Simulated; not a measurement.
Ga4+, configuration [Ar] 3d9. All-electron calculation, scalar-relativistic Kohn-Sham, Wu-Cohen GGA, spin-polarised, spherical densities, finite nucleus; open shells are filled with parallel spins first; Fermi nuclear charge, rms radius 3.9973 fm. Program: a radial shooting solver on a logarithmic mesh with Libxc functionals.

X-ray form factor f0, the Fourier transform of the density (f0(0) = 27):

sin(theta)/lambda (1/angstrom)  f0 (electrons)
0.05                                    26.803
0.1                                     26.228
0.15                                    25.320
0.2                                     24.143
0.25                                    22.774
0.3                                     21.289
0.4                                     18.244
0.5                                     15.418
0.6                                     13.020
0.8                                      9.640
1                                        7.730
1.25                                     6.443
1.5                                      5.621
2                                        4.250

The calculation behind this took 0.13 s of wall time on one thread of Arm Neoverse V2. The host was shared with other jobs.
